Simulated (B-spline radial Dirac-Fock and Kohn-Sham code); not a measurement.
X-ray emission lines of Rn¹⁷⁺

System: Rn¹⁷⁺, [Xe] 4f14 5d1.

Calculated with a radial B-spline solver, using Dirac-Fock energy differences between relaxed states, corrected for Breit and QED terms. A line energy is the difference of two single-hole energies; the list is a selection of electric-dipole transitions between resolved j subshells. No correlation.

| line | energy (eV) | wavelength (Å) |
| --- | --- | --- |
| K-N3 | 97612.0 | 0.12702 |
| K-N2 | 97453.6 | 0.12722 |
| K-M3 | 94863.4 | 0.13070 |
| K-M2 | 94241.7 | 0.13156 |
| K-L3 | 83781.6 | 0.14798 |
| K-L2 | 81062.3 | 0.15295 |
| L1-O3 | 17982.6 | 0.68947 |
| L1-N3 | 17274.1 | 0.71775 |
| L1-N2 | 17115.7 | 0.72439 |
| L2-N4 | 16783.3 | 0.73874 |
| L2-N1 | 16247.5 | 0.76310 |
| L1-M3 | 14525.5 | 0.85356 |
| L3-O1 | 14439.9 | 0.85862 |
| L2-M4 | 14322.3 | 0.86567 |
| L3-N5 | 14093.6 | 0.87972 |
| L3-N4 | 14063.9 | 0.88158 |
| L1-M2 | 13903.7 | 0.89174 |
| L3-N1 | 13528.2 | 0.91649 |
| L2-M1 | 12854.6 | 0.96451 |
| L3-M5 | 11731.2 | 1.0569 |
